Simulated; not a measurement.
Ho2+, configuration [Xe] 4f11 (the NIST ground configuration). Method: Dirac Kohn-Sham, PBE, spin-unpolarised, spherical densities, finite nucleus; open shells fill j = l - 1/2 first; Fermi nuclear charge, rms radius 5.2022 fm; computed with a radial shooting solver on a logarithmic mesh with Libxc functionals.

Normalised radial functions P(r) = r R(r) (large component), r in bohr:

r,5s1/2,5p1/2,4f5/2
0.00295,0.1048,0.0130,0.0000
0.003434,0.1151,0.0159,0.0000
0.003966,0.1250,0.0192,0.0000
0.004617,0.1353,0.0235,0.0000
0.005375,0.1450,0.0288,0.0000
0.006257,0.1534,0.0353,0.0000
0.007284,0.1599,0.0433,0.0000
0.00848,0.1635,0.0530,0.0000
0.009872,0.1631,0.0647,0.0000
0.01149,0.1573,0.0786,0.0001
0.01338,0.1449,0.0948,0.0001
0.01558,0.1245,0.1135,0.0002
0.01813,0.0950,0.1342,0.0004
0.02111,0.0558,0.1564,0.0007
0.02457,0.0071,0.1790,0.0011
0.02861,-0.0494,0.2000,0.0019
0.0333,-0.1104,0.2167,0.0033
0.03877,-0.1703,0.2257,0.0054
0.04514,-0.2212,0.2225,0.0090
0.05255,-0.2535,0.2026,0.0147
0.06117,-0.2567,0.1618,0.0236
0.07121,-0.2216,0.0979,0.0374
0.0829,-0.1441,0.0123,0.0580
0.09574,-0.0345,-0.0830,0.0864
0.1115,0.1053,-0.1863,0.1287
0.1298,0.2438,-0.2734,0.1868
0.1511,0.3458,-0.3214,0.2637
0.1759,0.3742,-0.3087,0.3610
0.2047,0.3031,-0.2224,0.4779
0.2383,0.1314,-0.0670,0.6102
0.2775,-0.1086,0.1310,0.7493
0.323,-0.3525,0.3248,0.8829
0.376,-0.5203,0.4575,0.9967
0.4378,-0.5428,0.4793,1.0754
0.5096,-0.3903,0.3662,1.1080
0.5933,-0.0879,0.1316,1.0911
0.6907,0.2918,-0.1773,1.0294
0.8041,0.6552,-0.4947,0.9335
0.9361,0.9199,-0.7565,0.8164
1.09,1.0390,-0.9176,0.6906
1.269,1.0088,-0.9602,0.5661
1.477,0.8629,-0.8938,0.4497
1.719,0.6560,-0.7495,0.3460
2.002,0.4433,-0.5681,0.2573
2.312,0.2731,-0.3975,0.1879
2.691,0.1442,-0.2454,0.1296
3.133,0.0659,-0.1347,0.0852
3.647,0.0255,-0.0646,0.0526
4.246,0.0082,-0.0264,0.0299
4.943,0.0021,-0.0090,0.0154
5.754,0.0004,-0.0025,0.0071
6.699,0.0001,-0.0005,0.0028
7.798,0.0000,-0.0001,0.0009
9.079,0.0000,0.0000,0.0003
10.57,0.0000,0.0000,0.0001

5s1/2: eigenvalue -64.515 eV, 4 radial nodes at r = 0.0251, 0.0996, 0.260, 0.615 bohr, <r> = 1.28 bohr, 90 % of the charge inside 1.85 bohr. 5p1/2: eigenvalue -43.630 eV, 3 radial nodes at r = 0.0845, 0.251, 0.635 bohr, <r> = 1.44 bohr, 90 % of the charge inside 2.12 bohr. 4f5/2: eigenvalue -17.719 eV, 0 radial nodes, <r> = 0.834 bohr, 90 % of the charge inside 1.46 bohr.

Cost: the run behind this needed 0.18 s of wall time on one thread (processor not recorded).
